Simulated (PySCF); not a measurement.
The aim was a calculation of H₄F₂Ga₂, singlet, at a GFN2-xTB geometry (such geometries of metal compounds can be far from the true shape) with WB97X/STO-3G (PySCF).

The PySCF input:
```python
from pyscf import gto, scf, dft

mol = gto.Mole()
mol.atom = '''
Ga
Ga 1 3.129036
F  1 1.997117 2 38.428141
H  1 1.530217 3 107.720639 2 -104.685791
H  1 1.530217 4 134.272867 3 139.270238
F  2 1.997117 3 76.856282 1 0.000000
H  2 1.530217 6 107.720638 1 -104.685790
H  2 1.530217 2 134.272867 6 139.270238
'''
mol.basis = 'sto-3g'
mol.verbose = 4
mol.build()

mf = dft.RKS(mol)
mf.xc = 'wb97x'
mf.kernel()
mf.analyze()
```

Output, abridged:

```
SCF conv_tol = 1e-09
SCF conv_tol_grad = None
SCF max_cycles = 50
direct_scf = True
direct_scf_tol = 1e-13
XC library pyscf.dft.libxc version 7.1.2
    S. Lehtola, C. Steigemann, M. J. T. Oliveira, and M. A. L. Marques,  SoftwareX 7, 1–5 (2018)
XC functionals = wb97x
    J.-D. Chai and M. Head-Gordon,  J. Chem. Phys. 128, 084106 (2008)
radial grids:
    Treutler-Ahlrichs [JCP 102, 346 (1995); DOI:10.1063/1.469408] (M4) radial grids

becke partition: Becke, JCP 88, 2547 (1988); DOI:10.1063/1.454033
pruning grids: <function nwchem_prune>
grids dens level: 3
symmetrized grids: False
atomic radii adjust function: <function treutler_atomic_radii_adjust>
small_rho_cutoff = 0
Set gradient conv threshold to 3.16228e-05
Initial guess from minao.
site-packages/pyscf/lib/linalg_helper.py:1407: UserWarning: site-packages/pyscf/scf/addons.py:379: matrix a is not strictly positive definite
  warnings.warn('%s:%s: matrix a is not strictly positive definite' %
Traceback (most recent call last):
  File "site-packages/pyscf/lib/linalg_helper.py", line 1401, in cho_solve
  File "site-packages/scipy/linalg/_basic.py", line 300, in solve
  File "site-packages/scipy/linalg/_basic.py", line 84, in _format_emit_errors_warnings
numpy.linalg.LinAlgError: A singular matrix detected: slice(s) [0] are singular.

During handling of the above exception, another exception occurred:

Traceback (most recent call last):
  File "input.py", line 20, in <module>
  File "<string>", line 2, in kernel
  File "site-packages/pyscf/scf/hf.py", line 2099, in scf
  File "site-packages/pyscf/scf/hf.py", line 127, in kernel
  File "site-packages/pyscf/scf/hf.py", line 2491, in get_init_guess
  File "site-packages/pyscf/scf/hf.py", line 2047, in get_init_guess
  File "site-packages/pyscf/scf/hf.py", line 1948, in init_guess_by_minao
  File "site-packages/pyscf/scf/hf.py", line 483, in init_guess_by_minao
  File "site-packages/pyscf/scf/addons.py", line 379, in project_mo_nr2nr
  File "site-packages/pyscf/lib/linalg_helper.py", line 1409, in cho_solve
  File "site-packages/scipy/linalg/_basic.py", line 300, in solve
  File "site-packages/scipy/linalg/_basic.py", line 84, in _format_emit_errors_warnings
numpy.linalg.LinAlgError: A singular matrix detected: slice(s) [0] are singular.
```

Diagnose this run.

Row 8 names one atom for both the bond and the angle. The program stops before any SCF cycle: `numpy.linalg.LinAlgError: A singular matrix detected: slice(s) [0] are singular.`. Mend: name two different atoms.
```diff
 H  2 1.530217 6 107.720638 1 -104.685790
-H  2 1.530217 2 134.272867 6 139.270238
+H  2 1.530217 7 134.272867 6 139.270238
 '''
```
The mended run converges to -4003.80105 Eh.
